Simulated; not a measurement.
Valence configurations of the astatine ion At3+. Calculated with a radial shooting solver on a logarithmic mesh with Libxc functionals: non-relativistic Kohn-Sham, PBE, spin-polarised, spherical densities, point nucleus; open shells are filled with parallel spins first (spin-orbit coupling, left out, can overturn this in heavy ions); relativity is left out, which matters for an element this heavy. Energies are relative to [Hg] 6p2; eigenvalues in eV for spin up.

| valence | E (eV) | moment (Bohr magnetons) | e(4f) | e(5d) | e(6p) | e(6s) |
|---|---|---|---|---|---|---|
| [Hg] 6p2 | 0.000 | 2 | -248.76 | -74.029 | -32.574 | -42.243 |
| [Xe] 4f14 5d10 6s1.5 6p2.5 | 3.794 | 3 | -249.24 | -74.543 | -33.114 | -42.838 |
| [Xe] 4f14 5d10 6s1 6p3 | 7.231 | 4 | -249.69 | -75.030 | -33.597 | -43.383 |
| [Xe] 4f14 5d10 6p4 | 19.557 | 2 | -250.91 | -75.988 | -33.564 | - |
| [Xe] 4f14 5d9.5 6s2 6p2.5 | 20.943 | 3 | -252.63 | -77.042 | -33.640 | -43.562 |
| [Xe] 4f14 5d9.5 6s1.5 6p3 | 24.625 | 4 | -253.09 | -77.529 | -34.140 | -44.117 |
| [Xe] 4f14 5d9 6s2 6p3 | 42.618 | 4 | -256.50 | -80.028 | -34.663 | -44.835 |
| [Xe] 4f14 5d8 6s2 6p4 | 90.833 | 4 | -264.38 | -85.978 | -36.121 | -46.792 |
| [Xe] 4f13 5d10 6s2 6p3 | 226.31 | 4 | -273.11 | -82.154 | -34.905 | -45.148 |
| [Xe] 4f12 5d10 6s2 6p4 | 475.85 | 4 | -298.14 | -90.446 | -36.609 | -47.425 |

NIST lists [Hg] 6p2 as the ground configuration; this level of theory agrees among the configurations tried. The energies are those of spherical high-spin densities, not of single terms. Relativity is left out, which favours d and f over s occupation in heavy atoms.

Timing: 10 timed runs behind this needed 0.25 to 0.27 s of wall time each (median 0.26 s), on one thread (processor not recorded).
